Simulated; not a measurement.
The numbers below are computed, except where a source is named.
All-electron atom: neutral copernicium in [Rn] 5f14 6d10 7s1 7p1 (a chosen configuration; the ground configuration is not known).

Level of theory: scalar-relativistic Kohn-Sham, PBEsol, spin-polarised, spherical densities, finite nucleus; open shells are filled with parallel spins first (spin-orbit coupling, left out, can overturn this in heavy ions); Fermi nuclear charge, rms radius 6.07 fm (estimated from 0.836 A^(1/3) + 0.57 fm) (a radial shooting solver on a logarithmic mesh with Libxc functionals).

Energy parts (eV):
part                       energy
total                 -1276169.83
kinetic                1688348.40
electron-nucleus      -3400890.29
Hartree                 454667.85
exchange-correlation    -18295.78

Orbitals (lengths in bohr, moments of r in powers of bohr):
| orbital | occ. | eigenvalue (eV) | <r^2> | <r^4> |
|---|---|---|---|---|
| 1s up | 1 | -192089.6 | 0.0001407 | 6.229e-08 |
| 1s down | 1 | -192089.6 | 0.0001407 | 6.229e-08 |
| 2s up | 1 | -39099.49 | 0.002045 | 7.579e-06 |
| 2s down | 1 | -39099.48 | 0.002045 | 7.579e-06 |
| 2p up | 3 | -29386.71 | 0.002131 | 9.216e-06 |
| 2p down | 3 | -29386.70 | 0.002131 | 9.216e-06 |
| 3s up | 1 | -10473.52 | 0.01332 | 0.0002702 |
| 3s down | 1 | -10473.51 | 0.01332 | 0.0002702 |
| 3p up | 3 | -7882.463 | 0.01601 | 0.0004017 |
| 3p down | 3 | -7882.453 | 0.01601 | 0.0004017 |
| 3d up | 5 | -6306.828 | 0.01369 | 0.0003246 |
| 3d down | 5 | -6306.820 | 0.01369 | 0.0003246 |
| 4s up | 1 | -2986.111 | 0.05951 | 0.005044 |
| 4s down | 1 | -2986.098 | 0.05951 | 0.005044 |
| 4p up | 3 | -2147.761 | 0.07546 | 0.008216 |
| 4p down | 3 | -2147.745 | 0.07546 | 0.008216 |
| 4d up | 5 | -1548.482 | 0.08143 | 0.01001 |
| 4d down | 5 | -1548.466 | 0.08143 | 0.01001 |
| 4f up | 7 | -991.8770 | 0.07362 | 0.009100 |
| 4f down | 7 | -991.8618 | 0.07362 | 0.009100 |
| 5s up | 1 | -771.3780 | 0.2295 | 0.07294 |
| 5s down | 1 | -771.3580 | 0.2295 | 0.07294 |
| 5p up | 3 | -492.2553 | 0.3087 | 0.1339 |
| 5p down | 3 | -492.2313 | 0.3087 | 0.1339 |
| 5d up | 5 | -274.2785 | 0.3969 | 0.2304 |
| 5d down | 5 | -274.2445 | 0.3969 | 0.2304 |
| 6s up | 1 | -138.3412 | 0.9575 | 1.285 |
| 6s down | 1 | -138.2983 | 0.9572 | 1.284 |
| 5f up | 7 | -75.1115 | 0.5857 | 0.5755 |
| 5f down | 7 | -75.0702 | 0.5855 | 0.5744 |
| 6p up | 3 | -63.8421 | 1.525 | 3.393 |
| 6p down | 3 | -63.7532 | 1.519 | 3.356 |
| 7s up | 1 | -11.7231 | 6.544 | 66.82 |
| 6d up | 5 | -10.7365 | 3.512 | 22.20 |
| 7s down | 0 | -10.7003 | 6.454 | 65.46 |
| 6d down | 5 | -10.2307 | 3.396 | 20.55 |
| 7p up | 1 | -2.3604 | 19.70 | 708.8 |

The highest occupied level is 7p up at -2.360 eV. The configuration is held as typed, so some empty levels lie below it. Spin moment in Bohr magnetons: 2. Summed over all electrons, <r^2> = 89.00 bohr^2, which gives a Langevin (diamagnetic) susceptibility term of -70.5 x 10^-6 cm^3/mol. The electron density at the nucleus is 4.048e+07 e/bohr^3 (large components only). The density falls to 0.001 e/bohr^3 at r = 4.63 bohr. The spin density at the nucleus is 1800 e/bohr^3 (1s 5, 2s 2, 3s 1, 4s -0, 5s 1, 6s 3, 7s 1789).

The calculation behind this took 0.34 s on one thread (processor not recorded).
